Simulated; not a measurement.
Reactions of C7H9N (`N#CC1C=CCCC1`).

Computed with an electronic-structure code on PBE0-D4/def2-TZVP structures; ΔE is electronic, products minus reactants. CBS: MP2 limit from def2 TZ/QZ plus the TZ coupled-cluster correction, frozen cores. This one scheme is used for every species, atoms too. For atomizations the MP2-based limit and the directly extrapolated one differ by several kJ/mol either way, and by 10 to 25 for some Ge, Se and Sn compounds, so smaller differences from it don't rank the levels. No spin–orbit coupling; open shells (•) take unrestricted orbitals. Spin–orbit coupling would lower the free atoms: a little for C. Each species was taken in one conformer, which may not be the lowest.

(1) Order these by ΔE at CCSD(T)/CBS, lowest first. (An estimate is asked.)
A. `N#CC1C=CCCC1` → `Cc1cccnc1C`
B. `N#CC1C=CCCC1` → `CNc1ccccc1`
C. `N#CC1C=CCCC1` → `NCc1ccccc1`
D. `N#CC1C=CCCC1` → `N#CC1=CCCCC1`
E. `N#CC1C=CCCC1` → 7 C• + 9 H• + N•
F. `N#CC1C=CCCC1` + H₂ → `C1=CCCCC1` + `C#N`
G. `N#CC1C=CCCC1` → `Cc1ccccc1N`

Largest T1 diagnostic: 0.014, for `C#N`.

## Answers

(1) G (-19.4 kcal/mol), A (-15.4 kcal/mol), C (-12.0 kcal/mol), B (-9.7 kcal/mol), F (-5.7 kcal/mol), D (-3.2 kcal/mol), E (+1813.9 kcal/mol).

Wall-clock times of runs on species here: PBE0-D4/def2-TZVP relaxation (9 runs), 0.15 to 33 s each. They ran on 2 threads of AMD EPYC 7R13 (where recorded), plus one NVIDIA H100 GPU for 7 of the runs. Some shared hosts and GPUs; development build.
